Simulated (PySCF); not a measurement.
Substituent chemical shifts

Parent skeleton `[CH2:1]1[CH2:2][O:3][GeH2:4][O:5]1`; one hydrogen on atom 4 is replaced by X. Hydrogens on one atom are averaged.

Relativity neglected, averaged over atoms made equivalent by symmetry, fast rotation or ring inversion, in vacuum, single conformer. GIAO PBE0/pcSseg-1 shieldings; geometry from PBE0-D3(BJ)/def2-SVP; PySCF 2.14.0 with density-fitted response routines.

Referencing at the same level of theory: TMS for 13C, 1H; H2O for 17O; 73Ge vs GeMe4.

Parent (X = H): C1/C2 69.0, O3/O5 34.1, Ge4 55.1, H(C1)/H(C2) 3.81, H(Ge4) 5.63 ppm. Effects are Δδ = δ(X) − δ(H), positive for deshielding.

Question: Give Δδ (ppm) for X = CH2Cl, NHCOCH3, CHF2.

Answer: 
| X | SMILES | C1/C2 | O3/O5 | Ge4 | H(C1)/H(C2) | H(Ge4) |
| --- | --- | --- | --- | --- | --- | --- |
| CH2Cl | Cl[CH2][GeH]1[O]CC[O]1 | -0.2 | +14.3 | +51.8 | -0.05 | +0.08 |
| NHCOCH3 | CC(=O)[NH][GeH]1[O]CC[O]1 | -1.2 | +13.1 | -39.8 | -0.04 | +0.48 |
| CHF2 | F[CH](F)[GeH]1[O]CC[O]1 | +0.3 | +5.2 | -4.7 | +0.06 | +0.05 |

Question: Which position responds most, and to which substituents?

Answer: Ge4: from -39.8 ppm with NHCOCH3 to +51.8 ppm with CH2Cl.

Experimental scales use liquid or dissolved standards, which lie at an offset from isolated H2O (liquid H2O: subtract about 36 ppm).

Cost: 4 timed runs behind this (PBE0/pcSseg-1 NMR shielding; inputs of 11 to 18 atoms) took 11 to 84 s of wall time each, on one thread of AMD EPYC 9R45 or Arm Neoverse N1 (where recorded). Some hosts were shared with other jobs.
